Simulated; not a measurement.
Reaction (ligand exchange at a Ge–C bond): `[GeH3][CH]1BOB1` + `O=CO` → `O=C[O][GeH3]` + `B1CBO1`

Program: an electronic-structure code. Geometries: PBE0-D4/def2-TZVP. ΔE: electronic, gas phase. CBS: MP2 limit from def2 TZ/QZ plus the TZ coupled-cluster correction, frozen cores. This one scheme is used for every species. DFT in def2-TZVPP. B3LYP here is the variant with VWN-RPA as its local correlation; programs differ in this. For Ge outer-core shells are correlated without core-valence functions, which leaves a few kJ/mol of doubt a bond. Scalar relativity is left out up to krypton. One conformer a species, not always the lowest.

```tsv
level	ΔE (kJ/mol)
B3LYP-D4	-28.5
B3LYP	-32.3
```

Q: What does CCSD(T)/CBS give? (Estimate.)

A: Computed: -21.8 kJ/mol. The listed levels differ from it by -6.7, -10.5 kJ/mol.

Largest T1 diagnostic among the species: 0.016.

At CCSD(T), def2-SVP lies −4.5 kJ/mol from the extrapolated value and def2-TZVPP −0.9 kJ/mol. The D4 term adds +3.8 kJ/mol with B3LYP and +2.2 kJ/mol with PBE0; it sums over pairs of atoms, weighted by their polarisabilities, and B3LYP, whose exchange is more repulsive, gets the larger term.

CCSD(T)/CBS has its own doubt, a few kJ/mol and more with outer-core shells, so smaller differences from it don't rank the levels.

Wall times of runs on species here (5 to 11 atoms): PBE0-D4/def2-TZVPP single point (4 runs), 1.6 to 2.2 s each; PBE0-D4/def2-TZVP vibrational analysis (4 runs), 45 to 98 s each. They ran on 2 to 4 threads of various AMD EPYC, Arm Neoverse and Intel Xeon processors. The hosts were shared, and the program was a development build.
